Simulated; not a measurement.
Reactions of `[OH][Zr]([OH])([OH])[Cl]`.

Computed with an electronic-structure code on PBE0-D4/def2-TZVP structures; ΔE is electronic, products minus reactants. CCSD(T)/CBS is the MP2 limit (def2-TZVPP, def2-QZVPP) plus CCSD(T) − MP2 in def2-TZVPP, frozen cores. This one scheme is used for every species. def2 core potentials past Kr. For Br, I, In, Sb, Sn, Zr outer-core shells are correlated without core-valence functions, which leaves a few kJ/mol of doubt a bond. Scalar relativity is left out up to krypton. One conformer a species, not always the lowest.

Problem. Order these by ΔE at CCSD(T)/CBS, lowest first. (Best estimate.)
A. `[OH][Zr]([OH])([OH])[Cl]` + `[CH3][SbH][SiH3]` → `[CH3][Zr]([OH])([OH])[OH]` + `[SiH3][SbH][Cl]`
B. `[OH][Zr]([OH])([OH])[Cl]` + `CC(C)Cc1ccccc1` → `[OH][Zr]([OH])([Cl])[c]1ccccc1` + `CC(C)CO`
C. `[OH][Zr]([OH])([OH])[Cl]` + `C[NH][In]([CH3])[Cl]` → `C[NH][Zr]([OH])([OH])[OH]` + `[CH3][In]([Cl])[Cl]`
D. `[OH][Zr]([OH])([OH])[Cl]` + `N[SiH](Cl)Br` → `[OH][Zr]([OH])([OH])[Br]` + `N[SiH](Cl)Cl`
E. `[OH][Zr]([OH])([OH])[Cl]` + `CC(C)[O][Sn][OH]` → `CC(C)[O][Zr]([OH])([OH])[Cl]` + `[OH][Sn][OH]`
F. `[OH][Zr]([OH])([OH])[Cl]` + HBr → `[OH][Zr]([OH])([Cl])[Br]` + H₂O
G. `[OH][Zr]([OH])([OH])[Cl]` + `IC1CCO1` → `[OH][Zr]([OH])([OH])[I]` + `ClC1CCO1`
H. `[OH][Zr]([OH])([OH])[Cl]` + `[Cl][In]([Br])[Br]` → `[OH][Zr]([OH])([Cl])[Br]` + `[OH][In]([Cl])[Br]`

Solution. F (-10.2 kcal/mol), E (-6.0 kcal/mol), D (-1.8 kcal/mol), C (+2.0 kcal/mol), G (+4.2 kcal/mol), H (+14.9 kcal/mol), A (+30.0 kcal/mol), B (+52.8 kcal/mol).

Largest T1 diagnostic: 0.018, for `[OH][Sn][OH]`.

Wall times of runs on species here (2 to 24 atoms): PBE0-D4/def2-TZVPP single point (24 runs), 0.2 to 11 s each on 2 to 8 threads, plus one NVIDIA H100 GPU for 5 of the runs; PBE0-D4/def2-TZVP vibrational analysis (17 runs), 0.8 s to 2.9 min each on 2 to 8 threads. They ran on various AMD EPYC, Arm Neoverse and Intel Xeon processors (where recorded). Some hosts and some GPUs were shared, and the program was a development build.
